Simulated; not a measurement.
# Insertion of a multiple bond into an element–hydrogen or element–carbon bond (the π bond opens)

Start structure (C$_{3}$H$_{7}$B, singlet), relaxed at PBE0-D4/def2-TZVP:

B1  (0.036, -0.492, -0.601)
C2  (0.410, -1.013, 0.853)
H3  (0.947, -0.333, -1.370)
H4  (-1.015, -0.861, -1.055)
C5  (-0.565, 1.533, -0.952)
C6  (-0.379, 1.552, 0.238)
H7  (-0.413, -0.991, 1.574)
H8  (1.285, -0.534, 1.301)
H9  (0.672, -2.070, 0.718)
H10  (-0.755, 1.616, -1.997)
H11  (-0.222, 1.594, 1.290)
(Å)

The step: CH₅B ([BH2][CH3]) + C₂H₂ (C#C) → C₃H₇B ([BH2][CH][CH][CH3]); bonds formed: B1–C5, C2–C6; bonds broken: B1–C2. Program: an electronic-structure code. Basis: def2-TZVPP and def2-QZVPP. Cores are frozen in the correlated methods. Extrapolation: Hartree–Fock as exp(−7.88 √X), correlation as X^−2.97. Energies below are by CCSD(T) at an estimated basis limit (MP2 extrapolated from triple and quadruple zeta, plus CCSD(T) − MP2 in triple zeta).

Problem. What are the electronic barrier and the energy of the step, from the start structure to the end structure? (An estimate is asked for; the value comes from the calculation.)

Solution. By the calculation: Barrier 68.4 kJ/mol; step energy -169.9 kJ/mol (downhill); reverse barrier, their difference, 238.3 kJ/mol. Barrier and step energy count from the start structure, the reverse barrier from the end structure.

The saddle point: One imaginary mode of 472i cm⁻¹.
```csv
pair,start (Å),saddle (Å),end (Å)
B1–C5,2.14,1.62,1.53
C2–C6,2.75,2.00,1.48
B1–C2,1.59,1.79,3.14
```

Zero-point energy (harmonic, PBE0-D4): ZPE is 227.0 kJ/mol at the start and 233.4 kJ/mol at the saddle, so the barrier goes from 68.4 to 74.9 kJ/mol.

No T1 diagnostic of these runs exceeds 0.015.

Labels in which every atom is bracketed show which atoms are joined, not bond orders.

For scale, one of the runs: CCSD(T)/def2-TZVPP, 222 basis functions, launched by `dft run in.yaml --threads 4 --pin off --events-out ev --progress --plain --max-ram 9574MiB`. Hardware: 4 CPU threads of an AMD EPYC 7R43, shared host. Wall time 59 s; peak host memory 3.7 GiB.
